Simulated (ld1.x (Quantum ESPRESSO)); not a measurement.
**Building the TM potential for technetium (PBEsol, fully relativistic).**

ld1.x (Quantum ESPRESSO) 7.5 was run on this input:

```
&input
   title='Tc', zed=43., rel=2, dft='PBESOL', iswitch=3,
   config='[Kr] 4d5 5s2 5p0', rel_dist='average',
   nld=5, rlderiv=3.60, eminld=-2.0, emaxld=5.0, deld=0.02
 /
 &inputp
   pseudotype=2, tm=.true., lloc=2,
   nlcc=.true., rcore=1.15,
   file_pseudopw='Tc.UPF', file_wfcaegen='ae.wfc', file_wfcncgen='nc.wfc', file_beta='beta', file_chi='chi'
 /
3
5S  1  0   2.00   0.00  2.25  2.25  0.0
5P  2  1   0.00   0.00  3.30  3.30  0.0
4D  3  2   5.00   0.00  1.70  1.70  0.0
 &test
   configts(1)='4d5 5s2 5p0'
 /
```

Command:

```bash
ld1.x < Tc.in > Tc.out
```

Resulting log (shortened: banner, matrices, multipoles, cross overlaps and the repeated all-electron block are left out):

```
Program LD1 v.7.5
     --------------------------- All-electron run ----------------------------

     Tc
     dirac relativistic calculation

     atomic number is 43.00
     dft =PBESOL   lsd =0 sic =0 latt =0  beta=0.20 tr2=1.0E-14
     Exchange-correlation= PBESOL
                           (   1   4  10   8   0   0   0)
     mesh =1231 r(mesh) = 100.86670 a.u. xmin = -7.00 dx = 0.01250
     1 Ry =  13.60569312 eV, c = 137.03599908

     n l j   nl                  e(Ry)          e(Ha)          e(eV)
     Spin orbit split results
     1 0 0.5 1S 1( 2.00)     -1532.1174      -766.0587    -20845.5197
     2 0 0.5 2S 1( 2.00)      -218.5588      -109.2794     -2973.6435
     2 1 0.5 2P 1( 2.00)      -201.5721      -100.7861     -2742.5286
     2 1 1.5 2P 1( 4.00)      -192.8889       -96.4445     -2624.3874
     3 0 0.5 3S 1( 2.00)       -38.0535       -19.0267      -517.7442
     3 1 0.5 3P 1( 2.00)       -31.5270       -15.7635      -428.9462
     3 1 1.5 3P 1( 4.00)       -30.0745       -15.0372      -409.1841
     4 0 0.5 4S 1( 2.00)        -5.3858        -2.6929       -73.2782
     4 1 0.5 4P 1( 2.00)        -3.4772        -1.7386       -47.3093
     4 1 1.5 4P 1( 4.00)        -3.2594        -1.6297       -44.3466
     3 2 1.5 3D 1( 4.00)       -18.5195        -9.2597      -251.9705
     3 2 2.5 3D 1( 6.00)       -18.2402        -9.1201      -248.1701
     4 2 1.5 4D 1( 2.00)        -0.5029        -0.2515        -6.8429
     4 2 2.5 4D 1( 3.00)        -0.4819        -0.2410        -6.5567
     5 0 0.5 5S 1( 2.00)        -0.3734        -0.1867        -5.0809
     5 1 0.5 5P 1( 0.00)        -0.1083        -0.0542        -1.4740
     5 1 1.5 5P 1( 0.00)        -0.0981        -0.0491        -1.3351
     Averaged results
     1 0     1S 1( 2.00)     -1532.1174      -766.0587    -20845.5197
     2 0     2S 1( 2.00)      -218.5588      -109.2794     -2973.6435
     2 1     2P 1( 6.00)      -195.7833       -97.8917     -2663.7678
     3 0     3S 1( 2.00)       -38.0535       -19.0267      -517.7442
     3 1     3P 1( 6.00)       -30.5586       -15.2793      -415.7715
     4 0     4S 1( 2.00)        -5.3858        -2.6929       -73.2782
     4 1     4P 1( 6.00)        -3.3320        -1.6660       -45.3342
     3 2     3D 1(10.00)       -18.3519        -9.1759      -249.6903
     4 2     4D 1( 5.00)        -0.4903        -0.2452        -6.6712
     5 0     5S 1( 2.00)        -0.3734        -0.1867        -5.0809
     5 1     5P 1( 0.00)        -0.1015        -0.0508        -1.3814

     final scf error:  2.7E-15 reached in  30 iterations

     Etot =   -8568.045153 Ry,   -4284.022577 Ha, -116574.193019 eV

     Ekin =    8899.530421 Ry,    4449.765210 Ha,  121084.279843 eV
     Encl =  -20709.450071 Ry,  -10354.725036 Ha, -281766.422412 eV
     Eh   =    3494.224890 Ry,    1747.112445 Ha,   47541.351553 eV
     Exc  =    -252.350393 Ry,    -126.175196 Ha,   -3433.402002 eV

     normalization and overlap integrals

     s(1S/1S) =  1.000000  <r> =   0.0343  <r2> =    0.0016  r(max) =   0.0224
     s(2S/2S) =  1.000000  <r> =   0.1493  <r2> =    0.0263  r(max) =   0.1257
     s(2P/2P) =  1.000000  <r> =   0.1271  <r2> =    0.0198  r(max) =   0.0979
     s(2P/2P) =  1.000000  <r> =   0.1318  <r2> =    0.0212  r(max) =   0.1017
     s(3S/3S) =  1.000000  <r> =   0.4155  <r2> =    0.1978  r(max) =   0.3730
     s(3P/3P) =  1.000000  <r> =   0.4093  <r2> =    0.1951  r(max) =   0.3593
     s(3P/3P) =  1.000000  <r> =   0.4199  <r2> =    0.2051  r(max) =   0.3684
     s(4S/4S) =  1.000000  <r> =   1.0574  <r2> =    1.2677  r(max) =   0.9525
     s(4P/4P) =  1.000000  <r> =   1.1519  <r2> =    1.5216  r(max) =   1.0013
     s(4P/4P) =  1.000000  <r> =   1.1824  <r2> =    1.6038  r(max) =   1.0266
     s(3D/3D) =  1.000000  <r> =   0.3971  <r2> =    0.1894  r(max) =   0.3092
     s(3D/3D) =  1.000000  <r> =   0.4006  <r2> =    0.1926  r(max) =   0.3131
     s(4D/4D) =  1.000000  <r> =   1.7118  <r2> =    3.6094  r(max) =   1.2697
     s(4D/4D) =  1.000000  <r> =   1.7347  <r2> =    3.7123  r(max) =   1.2697
     s(5S/5S) =  1.000000  <r> =   3.2810  <r2> =   12.3592  r(max) =   2.7218
     s(5P/5P) =  1.000000  <r> =   4.5973  <r2> =   25.0008  r(max) =   3.5834
     s(5P/5P) =  1.000000  <r> =   4.7653  <r2> =   26.8862  r(max) =   3.6741

     ------------------------ End of All-electron run ------------------------

     --------------------- Generating NC pseudopotential ---------------------

      Generating local pot.: lloc=2, j= 1.50, matching radius rcloc =   1.7000

      Generating local pot.: lloc=2, j= 2.50, matching radius rcloc =   1.7000

      Computing core charge for nlcc:

       r > 1.16 : true rho core
       r < 1.16 : rho core = a sin(br)/r    a=  10.65  b=   2.07

      Integrated core pseudo-charge :   9.63

     Fully relativistic calculation: |psi|^2

     Wfc 5S LC norm =  0.99996406 SC norm =  0.00003467 missing  0.00000128

     Wfc 5P LC norm =  0.99998231 SC norm =  0.00001761 missing  0.00000008

     Wfc 5P LC norm =  0.99998356 SC norm =  0.00001408 missing  0.00000236

      Wfc   5S  rcut= 2.256  Using Troullier-Martins method

      Wfc   5P  rcut= 3.283  Using Troullier-Martins method

      Wfc   5P  rcut= 3.283  Using Troullier-Martins method

     ------------------- End of pseudopotential generation -------------------

     Computing logarithmic derivative in   3.60589
     Computing logarithmic derivative in   3.60589
     Computing the partial wave expansion
     R is outside the sphere for l=    0 j= 0.50
     R is outside the sphere for l=    1 j= 0.50
     R is outside the sphere for l=    1 j= 1.50
       no projector for channel:   2
       no projector for channel:   2

     ---------------------- Testing the pseudopotential ----------------------

     Tc
     dirac relativistic calculation

     atomic number is 43.00   valence charge is  7.00
     dft =PBESOL   lsd =0 sic =0 latt =0  beta=0.20 tr2=1.0E-14
     mesh =1231 r(mesh) = 100.86670 xmin = -7.00 dx = 0.01250

     n l  j  nl             e AE (Ry)       e PS (Ry)    De AE-PS (Ry)
     3 2 1.5 4D   1( 2.00)       -0.50295       -0.49023       -0.01271  !
     3 2 2.5 4D   1( 3.00)       -0.48191       -0.49023        0.00833  !
     1 0 0.5 5S   1( 2.00)       -0.37344       -0.37344       -0.00000
     2 1 0.5 5P   1( 0.00)       -0.10834       -0.10834       -0.00000
     2 1 1.5 5P   1( 0.00)       -0.09813       -0.09813        0.00000

     eps = 9.1E-15  iter = 17

     Etot =   -8568.045153 Ry,   -4284.022577 Ha, -116574.193019 eV
     Etotps =   -36.650847 Ry,     -18.325424 Ha,    -498.660179 eV

     Ekin =      22.815752 Ry,      11.407876 Ha,     310.424118 eV
     Encl =     -60.894927 Ry,     -30.447463 Ha,    -828.517686 eV
     Ehrt =      20.920152 Ry,      10.460076 Ha,     284.633166 eV
     Ecxc =     -20.410311 Ry,     -10.205156 Ha,    -277.696431 eV
     (Ecc =     -13.265079 Ry,      -6.632539 Ha,    -180.480590 eV)
     Epseu=       0.918487 Ry,       0.459244 Ha,      12.496654 eV

     ---------------------- End of pseudopotential test ----------------------
```

Note: ghost states, extra bound levels that the all-electron valence spectrum of the same l lacks: s at -82.8 eV, p3/2 at -27.1 eV, p1/2 at -24.3 eV. A true bound ghost makes a file unfit for plane-wave use.

Generation and configuration tests took about 2.3 s on one core of a shared server CPU.

Transferability test of the new file with ld1.x, input:

```
&input
   title='Tc', zed=43., rel=2, dft='PBESOL', iswitch=2,
   config='[Kr] 4d5 5s2 5p0', rel_dist='average'
 /
 &test
   file_pseudo='Tc.UPF', nconf=8,
   configts(1)='4d5 5s2 5p0',
   configts(2)='4d5 5s1 5p0',
   configts(3)='4d5 5s0 5p0',
   configts(4)='4d4 5s0 5p0',
   configts(5)='4d5 5s0 5p2',
   configts(6)='4d6 5s0 5p0',
   configts(7)='4d4 5s2 5p0',
   configts(8)='4d5.5 5s1.5 5p0'
 /
```

```bash
ld1.x < Tc.test.in > Tc.test.out
```

Pseudopotential blocks of its output, shortened (energy terms left out; the distinct warnings before each block abridged to one line each):

```
     ---------------------- Testing the pseudopotential ----------------------

     n l  j  nl             e AE (Ry)       e PS (Ry)    De AE-PS (Ry)
     3 2 1.5 4D   1( 2.00)       -0.50295       -0.49023       -0.01272  !
     3 2 2.5 4D   1( 3.00)       -0.48191       -0.49023        0.00833  !
     1 0 0.5 5S   1( 2.00)       -0.37344       -0.37344       -0.00000
     2 1 0.5 5P   1( 0.00)       -0.10834       -0.10834       -0.00000
     2 1 1.5 5P   1( 0.00)       -0.09813       -0.09813        0.00000

     eps = 3.1E-15  iter = 18

     Etot =   -8568.045153 Ry,   -4284.022577 Ha, -116574.193019 eV
     Etotps =   -36.650847 Ry,     -18.325424 Ha,    -498.660181 eV

     ---------------------- End of pseudopotential test ----------------------

          ---------------------- Testing the pseudopotential ----------------------

     n l  j  nl             e AE (Ry)       e PS (Ry)    De AE-PS (Ry)
     3 2 1.5 4D   1( 2.00)       -1.05049       -1.03493       -0.01556  !
     3 2 2.5 4D   1( 3.00)       -1.02873       -1.03493        0.00620  !
     1 0 0.5 5S   1( 1.00)       -0.83998       -0.84100        0.00102
     2 1 0.5 5P   1( 0.00)       -0.51429       -0.51512        0.00083
     2 1 1.5 5P   1( 0.00)       -0.49708       -0.49791        0.00083

     eps = 6.0E-15  iter = 15

     Etot =   -8567.442744 Ry,   -4283.721372 Ha, -116565.996827 eV
     Etotps =   -36.048036 Ry,     -18.024018 Ha,    -490.458515 eV
     dEtot_ae =       0.602409 Ry
     dEtot_ps =       0.602811 Ry,   Delta E=      -0.000402 Ry

     ---------------------- End of pseudopotential test ----------------------

          Warning: n=2, l=1 expected 0 nodes, found 1
     ---------------------- Testing the pseudopotential ----------------------

     n l  j  nl             e AE (Ry)       e PS (Ry)    De AE-PS (Ry)
     3 2 1.5 4D   1( 2.00)       -1.66656       -1.64957       -0.01699  !
     3 2 2.5 4D   1( 3.00)       -1.64383       -1.64957        0.00574  !
     1 0 0.5 5S   1( 0.00)       -1.34698       -1.35147        0.00449
     2 1 0.5 5P   1( 0.00)       -0.96809       -1.11620        0.14811  !
     2 1 1.5 5P   1( 0.00)       -0.94425       -0.94425        0.00000

     eps = 2.2E-15  iter =  9

     Etot =   -8566.352000 Ry,   -4283.176000 Ha, -116551.156494 eV
     Etotps =   -34.954854 Ry,     -17.477427 Ha,    -475.585017 eV
     dEtot_ae =       1.693153 Ry
     dEtot_ps =       1.695993 Ry,   Delta E=      -0.002840 Ry

     ---------------------- End of pseudopotential test ----------------------

          ---------------------- Testing the pseudopotential ----------------------

     n l  j  nl             e AE (Ry)       e PS (Ry)    De AE-PS (Ry)
     3 2 1.5 4D   1( 1.60)       -2.59715       -2.60104        0.00389
     3 2 2.5 4D   1( 2.40)       -2.57150       -2.60104        0.02954  !
     1 0 0.5 5S   1( 0.00)       -2.02947       -2.04010        0.01062  !
     2 1 0.5 5P   1( 0.00)       -1.57974       -1.57974        0.00000
     2 1 1.5 5P   1( 0.00)       -1.54654       -1.54654        0.00000

     eps = 4.2E-15  iter = 10

     Etot =   -8564.243521 Ry,   -4282.121760 Ha, -116522.469173 eV
     Etotps =   -32.840000 Ry,     -16.420000 Ha,    -446.810958 eV
     dEtot_ae =       3.801633 Ry
     dEtot_ps =       3.810848 Ry,   Delta E=      -0.009215 Ry

     ---------------------- End of pseudopotential test ----------------------

          ---------------------- Testing the pseudopotential ----------------------

     n l  j  nl             e AE (Ry)       e PS (Ry)    De AE-PS (Ry)
     3 2 1.5 4D   1( 2.00)       -0.69222       -0.68137       -0.01084  !
     3 2 2.5 4D   1( 3.00)       -0.67040       -0.68137        0.01097  !
     1 0 0.5 5S   1( 0.00)       -0.49667       -0.49753        0.00087
     2 1 0.5 5P   1( 0.67)       -0.20654       -0.20657        0.00002
     2 1 1.5 5P   1( 1.33)       -0.19374       -0.19367       -0.00007

     eps = 1.4E-15  iter = 11

     Etot =   -8567.473504 Ry,   -4283.736752 Ha, -116566.415336 eV
     Etotps =   -36.078449 Ry,     -18.039224 Ha,    -490.872304 eV
     dEtot_ae =       0.571649 Ry
     dEtot_ps =       0.572398 Ry,   Delta E=      -0.000749 Ry

     ---------------------- End of pseudopotential test ----------------------

          ---------------------- Testing the pseudopotential ----------------------

     n l  j  nl             e AE (Ry)       e PS (Ry)    De AE-PS (Ry)
     3 2 1.5 4D   1( 2.40)       -0.85657       -0.83629       -0.02028  !
     3 2 2.5 4D   1( 3.60)       -0.83666       -0.83629       -0.00037
     1 0 0.5 5S   1( 0.00)       -0.74595       -0.75207        0.00612  !
     2 1 0.5 5P   1( 0.00)       -0.44563       -0.45209        0.00646  !
     2 1 1.5 5P   1( 0.00)       -0.43098       -0.43754        0.00656  !

     eps = 1.9E-16  iter =  9

     Etot =   -8567.589373 Ry,   -4283.794687 Ha, -116567.991814 eV
     Etotps =   -36.185090 Ry,     -18.092545 Ha,    -492.323226 eV
     dEtot_ae =       0.455780 Ry
     dEtot_ps =       0.465758 Ry,   Delta E=      -0.009977 Ry

     ---------------------- End of pseudopotential test ----------------------

          ---------------------- Testing the pseudopotential ----------------------

     n l  j  nl             e AE (Ry)       e PS (Ry)    De AE-PS (Ry)
     3 2 1.5 4D   1( 1.60)       -1.26161       -1.25995       -0.00166
     3 2 2.5 4D   1( 2.40)       -1.23790       -1.25995        0.02205  !
     1 0 0.5 5S   1( 2.00)       -0.93392       -0.93179       -0.00213
     2 1 0.5 5P   1( 0.00)       -0.58111       -0.73115        0.15003  !
     2 1 1.5 5P   1( 0.00)       -0.56100       -0.71120        0.15020  !

     eps = 5.0E-17  iter = 10

     Etot =   -8567.188681 Ry,   -4283.594341 Ha, -116562.540122 eV
     Etotps =   -35.788994 Ry,     -17.894497 Ha,    -486.934071 eV
     dEtot_ae =       0.856472 Ry
     dEtot_ps =       0.861853 Ry,   Delta E=      -0.005381 Ry

     ---------------------- End of pseudopotential test ----------------------

          ---------------------- Testing the pseudopotential ----------------------

     n l  j  nl             e AE (Ry)       e PS (Ry)    De AE-PS (Ry)
     3 2 1.5 4D   1( 2.20)       -0.41889       -0.40301       -0.01588  !
     3 2 2.5 4D   1( 3.30)       -0.39884       -0.40301        0.00417
     1 0 0.5 5S   1( 1.50)       -0.34047       -0.34207        0.00161
     2 1 0.5 5P   1( 0.00)       -0.09083       -0.09213        0.00129
     2 1 1.5 5P   1( 0.00)       -0.08196       -0.08326        0.00129

     eps = 5.8E-15  iter = 10

     Etot =   -8568.090757 Ry,   -4284.045378 Ha, -116574.813483 eV
     Etotps =   -36.694979 Ry,     -18.347489 Ha,    -499.260620 eV
     dEtot_ae =      -0.045603 Ry
     dEtot_ps =      -0.044132 Ry,   Delta E=      -0.001472 Ry

     ---------------------- End of pseudopotential test ----------------------
```
